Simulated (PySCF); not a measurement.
## Peak assignment

Geometry:
| atom | x (Å) | y (Å) | z (Å) |
| --- | --- | --- | --- |
| C1 | -2.382 | -1.286 | -0.505 |
| N2 | -1.571 | -0.200 | 0.010 |
| C3 | -2.302 | 1.050 | 0.055 |
| N4 | -0.388 | -0.077 | -0.743 |
| Si5 | 1.139 | 0.046 | 0.061 |
| C6 | 1.390 | -1.573 | 1.032 |
| C7 | 2.424 | 0.257 | -1.329 |
| C8 | 1.247 | 1.511 | 1.284 |
| H9 | -1.778 | -2.190 | -0.507 |
| H10 | -3.239 | -1.430 | 0.151 |
| H11 | -2.744 | -1.095 | -1.527 |
| H12 | -1.645 | 1.818 | 0.458 |
| H13 | -3.162 | 0.935 | 0.712 |
| H14 | -2.653 | 1.371 | -0.939 |
| H15 | -0.536 | 0.270 | -1.688 |
| H16 | 1.478 | -2.427 | 0.367 |
| H17 | 0.545 | -1.753 | 1.688 |
| H18 | 2.285 | -1.540 | 1.645 |
| H19 | 2.345 | -0.538 | -2.063 |
| H20 | 3.432 | 0.235 | -0.929 |
| H21 | 2.301 | 1.201 | -1.849 |
| H22 | 1.143 | 2.468 | 0.780 |
| H23 | 2.195 | 1.524 | 1.813 |
| H24 | 0.460 | 1.443 | 2.030 |

PySCF 2.14 calculation with GIAO PBE0/pcSseg-1 shieldings and geometry: GFN2-xTB; one conformer, rapidly exchanging positions averaged, in vacuum, no relativistic terms.

Chemical shifts δ = σref − σ; ¹³C (σref 186.93) and ¹H (σref 31.72) vs TMS, all at this level.

Question: Assign these signals to the numbered atoms. ¹³C{¹H} NMR (computed): δ 53.2 (CH3), -0.6 (CH3).

Answer: 
```tsv
δ (ppm)	atoms	environment	reason
53.2	C1/C3	methyl carbon bonded to N	pulled downfield by the heteroatom
-0.6	C6/C7/C8	methyl carbon bonded to Si	an electropositive neighbour leaves it electron-rich and shielded
```

Question: Assign these signals to the numbered atoms. ¹H NMR (400 MHz, computed): δ 2.37 (s, 6H), 1.40 (br s, 1H), 0.03 (s, 9H).

Answer: 
| δ (ppm) | atoms | environment | reason |
| --- | --- | --- | --- |
| 2.37 | H9/H10/H11/H12/H13/H14 | hydrogen on a methyl carbon bonded to N | its carbon carries N, an electronegative neighbour |
| 1.40 | H15 | hydrogen on a nitrogen bonded to O or N | exchangeable, gas-phase position |
| 0.03 | H16/H17/H18/H19/H20/H21/H22/H23/H24 | hydrogen on a methyl carbon bonded to Si | an electropositive neighbour shields it, as in TMS itself |

The OH or NH signal is concentration- and solvent-dependent in practice; the value given is the gas-phase one. Shifts are as computed. Against solution values, carbons near 30 ppm lie about +3 ppm off and those near 130 ppm about +5 ppm. Of 1211 compounds with measured shifts, 218 miss one by over three times the rms of a fit or turn the order of signals round; such compounds aren't used in these exercises. Multiplicities follow the n + 1 count of equivalent neighbours, as no J values were calculated; m marks all less simple cases, F and P coupling included.

Run time: the PBE0/pcSseg-1 NMR shielding run behind this (24 atoms in its input) took 84 s (wall time) on one thread (processor not recorded).
